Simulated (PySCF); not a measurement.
# Two-component Hartree-Fock for Bk⁷⁰⁺ (berkelium, charge +70)

Start: [Ar] 3d9; 3d3/2 filled at m_j = -3/2, -1/2, +1/2, +3/2; 3d5/2 filled at m_j = -3/2, -1/2, +1/2, +3/2, +5/2. Calculated with PySCF 2.14 in an uncontracted even-tempered set (15 s from 25 bohr⁻², ratio 2.8; 13 p from 33 bohr⁻², ratio 2.8; 8 d from 33 bohr⁻², ratio 2.8; 3 f from 120 bohr⁻², ratio 3): generalised Hartree-Fock with the X2C-1e Hamiltonian and a Gaussian nucleus; one run each with spin-orbit coupling (SO) switched off, then screened by Boettger's factors.

```
spinor shell  electrons  ε, spin-free (eV)  ε, screened SO (eV)  weight of nominal j (screened SO)  rms radius, screened SO (bohr)
       1s1/2          2          -137373.5            -137266.3                              1.000                          0.0140
       2s1/2          2           -30269.0             -30235.4                              1.000                          0.0569
       2p1/2          2           -25631.6             -29384.8                              1.000                          0.0474
       2p3/2          4           -25631.6             -24354.1                              1.000                          0.0575
       3s1/2          2           -11105.7             -11096.1                              1.000                           0.143
       3p1/2          2            -9791.9             -10729.1                              1.000                           0.135
       3p3/2          4            -9791.9              -9462.2                              1.000                           0.154
       3d3/2          4            -8788.9              -8938.9                              0.999                           0.131
       3d5/2          5            -8788.9              -8685.8                              1.000                           0.136
```

```json
{"quantity": "E (hartree)", "spin-free": "-27260.84059", "screened SO": "-27381.86596"}
{"quantity": "M_J", "spin-free": "5/2", "screened SO": "5/2"}
{"quantity": "⟨J²⟩", "spin-free": "8.750", "screened SO": "8.750"}
{"quantity": "⟨L²⟩", "spin-free": "6.000", "screened SO": "6.218"}
{"quantity": "⟨S²⟩", "spin-free": "0.750", "screened SO": "0.969"}
```

Each row is a mean over spinors that exchange with the open shell spreads, by up to 36.863 eV (3p3/2).

Breit and QED terms are absent; they matter most for the inner s and p1/2 levels.

Densities and radii are taken from the X2C orbitals without a picture-change correction, which distorts them close to the nucleus.

Without spin-orbit coupling the j labels of p, d and f shells carry no meaning; the spin-free column gives the mean over the occupied spinors of each nl shell.
